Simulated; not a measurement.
Species: the bohrium ion Bh+. Configuration: [Rn] 5f13 6d4 7s2 7p1 (not the ground configuration). Method: scalar-relativistic Kohn-Sham, PBE, spin-polarised, spherical densities, point nucleus; open shells are filled with parallel spins first (spin-orbit coupling, left out, can overturn this in heavy ions); computed with a radial shooting solver on a logarithmic mesh with Libxc functionals.

Unscreened Slater integrals over Kohn-Sham orbitals (eV). They are taken over the spin-up orbitals.

integral,value
"F0(7p,7p)",6.9148
"F2(7p,7p)",3.7852
"F0(7p,6d)",8.3275
"F2(7p,6d)",3.0715
"G1(7p,6d)",1.6097
"G3(7p,6d)",1.2561
"F0(7p,7s)",7.8726
"G1(7p,7s)",4.0770
"F0(7p,5f)",8.9945
"F2(7p,5f)",1.2976
"G2(7p,5f)",0.30791
"G4(7p,5f)",0.27844
"F0(6d,6d)",12.991
"F2(6d,6d)",6.9207
"F4(6d,6d)",4.6281
"F0(6d,7s)",10.822
"G2(6d,7s)",3.9093
"F0(6d,5f)",16.244
"F2(6d,5f)",4.8562
"F4(6d,5f)",2.4318
"G1(6d,5f)",1.8353
"G3(6d,5f)",1.5851
"G5(6d,5f)",1.2596
"F0(7s,7s)",9.6984
"F0(7s,5f)",12.321
"G3(7s,5f)",0.58953
"F0(5f,5f)",30.123
"F2(5f,5f)",15.269
"F4(5f,5f)",10.129
"F6(5f,5f)",7.5043

Derived for the open shells (J is the average intra-shell exchange parameter used in DFT+U). 5f: F4/F2 = 0.663, F6/F2 = 0.491, J = (286 F2 + 195 F4 + 250 F6)/6435 = 1.277 eV. 6d: Racah B = F2/49 - 5 F4/441 = 0.08877 eV, C = 35 F4/441 = 0.3673 eV, C/B = 4.14, F4/F2 = 0.669, J = (F2 + F4)/14 = 0.8249 eV. 7p: J = F2/5 = 0.7570 eV.

The run behind this needed 0.53 s of wall time on one thread (processor not recorded).
